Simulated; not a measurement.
The numbers below are computed, except where a source is named.
Bh2+, 105 electrons, occupied as [Rn] 5f14 6d4 7d1 (not the ground configuration). Level of theory: scalar-relativistic Kohn-Sham, r2SCAN, spin-polarised, spherical densities, finite nucleus; open shells are filled with parallel spins first (spin-orbit coupling, left out, can overturn this in heavy ions); meta-GGA in the generalised Kohn-Sham scheme; Fermi nuclear charge, rms radius 5.97 fm (estimated from 0.836 A^(1/3) + 0.57 fm) (a radial shooting solver on a logarithmic mesh with Libxc functionals).

Normalised radial functions P(r) = r R(r), r in bohr:

```
   r/bohr * 6s down, o 6p up, + 6p down (the largest magnitude, 1.04, reaches the edge; | marks zero, & curves that meet)
   0.0021                             &   *
 0.003449                             |&   *
 0.005663                             | & *
   0.0093                             | *&
  0.01527                          *  |    &
  0.02528                       *     |    &
  0.04151                          *  | &
  0.06817                        &    |      *
   0.1119                        &    |   *
   0.1838                 *           |       o+
   0.3019                             |&    *
   0.4997               &             |          *
   0.8206  *                          |             &
    1.347        *                    |                         &
    2.213                          *  |        &
    3.634                             *&
    6.015                             &
    9.877                             &
    16.22                             &
```

6s down: eigenvalue -121.38 eV, 5 radial nodes at r = 0.0113, 0.0488, 0.127, 0.276, 0.580 bohr, <r> = 1.05 bohr, 90 % of the charge inside 1.48 bohr. 6p up: eigenvalue -68.665 eV, 4 radial nodes at r = 0.0484, 0.137, 0.308, 0.671 bohr, <r> = 1.33 bohr, 90 % of the charge inside 1.91 bohr. 6p down: eigenvalue -66.011 eV, 4 radial nodes at r = 0.0484, 0.137, 0.308, 0.670 bohr, <r> = 1.31 bohr, 90 % of the charge inside 1.87 bohr.

Timing: the calculation behind this took 0.35 s on one thread (processor not recorded).
